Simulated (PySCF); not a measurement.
## How the electrostatic solvation energy scales with the dielectric constant

System: Be(OH)(SMe) (CH4BeOS), singlet, at a GFN2-xTB geometry (such geometries of metal compounds can be far from the true shape). Level: PySCF with B3LYP/6-31G. Sums are taken with unrounded values, so a last digit can differ.

IEF-PCM at a fixed geometry gives E(solvent) - E(gas) = -8.01 kcal/mol in water (ε = 78.3553). Other solvents: acetonitrile (ε = 35.688), tetrahydrofuran (ε = 7.4257), n-hexane (ε = 1.8819).

Q: Estimate the other solvents by scaling with f(ε) = (ε - 1)/(2ε + 1) (Onsager, for a dipole).

A: f = 0.4905 for water; each estimate is -8.01 × f(ε)/0.4905.
| solvent | f(ε) | estimate (kcal/mol) | IEF-PCM run (kcal/mol) |
|---|---|---|---|
| acetonitrile | 0.4793 | -7.83 | -7.81 |
| tetrahydrofuran | 0.4054 | -6.62 | -6.49 |
| n-hexane | 0.1851 | -3.02 | -2.83 |
The scaling leaves out higher multipoles, the cavity's shape and the solute's polarisation. Cavity and dispersion terms are in neither column.
